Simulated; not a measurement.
Species: H₃GeO, charge 0, doublet. H3GeO (SMILES [O][GeH3], doublet).
B3LYP-D3(BJ)/def2-TZVP minimum from the program:
```xyz
5

Ge     0.2882     0.0954     0.0138
O     -1.4276    -0.4546    -0.0686
H      1.0564    -1.2378     0.0696
H      0.6368     0.8961    -1.2519
H      0.5050     0.9266     1.2893
```
Charge 0, spin multiplicity 2.

Total energies in hartree. UHF or UKS for unpaired electrons; spin-orbit terms are left out. Correlated methods leave the cores frozen (noble-gas shells, and filled d and f shells in the p block). No relativity. For partners of very few electrons the exact lower level stands in for a higher one.

```csv
species,HF/cc-pVTZ,CCSD(T)/cc-pVTZ,HF/cc-pVQZ,CCSD(T)/cc-pVQZ,CCSDT(Q)/cc-pVTZ
"1: H3GeO (SMILES [O][GeH3], doublet)",-2152.00203,-2152.35752,-2152.01262,-2152.39214,-2152.35902
2: Ge (triplet),-2075.36107,-2075.42794,-2075.36359,-2075.43284,-2075.42848
3: O (triplet),-74.81176,-74.97396,-74.81729,-74.99357,-74.97430
4: H (doublet),-0.49981,-0.49981,-0.49995,-0.49995,-0.49981
```

**Question.** Work out the atomisation energy (electronic, to ground-state atoms) in kcal/mol: take Hartree-Fock from cc-pVQZ, extrapolate the CCSD(T) correlation energy as X^-3 (X = 3, 4), and add CCSDT(Q) - CCSD(T) in cc-pVTZ. 1 hartree = 627.51 kcal/mol.

**Answer.** 
Species 1: correlation (64·(-0.37952) - 27·(-0.35549))/37 = -0.39706; step -0.00150; E1 = -2152.01262 + (-0.39706) + (-0.00150) = -2152.41118
Species 2: correlation (64·(-0.06925) - 27·(-0.06687))/37 = -0.07099; step -0.00054; E2 = -2075.36359 + (-0.07099) + (-0.00054) = -2075.43512
Species 3: correlation (64·(-0.17628) - 27·(-0.16220))/37 = -0.18655; step -0.00034; E3 = -74.81729 + (-0.18655) + (-0.00034) = -75.00418
Species 4: correlation (64·(0.00000) - 27·(0.00000))/37 = 0.00000; step +0.00000; E4 = -0.49995 + (0.00000) + (+0.00000) = -0.49995
-1·E1 +1·E2 +1·E3 +3·E4 = 0.47203 hartree = 296.2 kcal/mol.
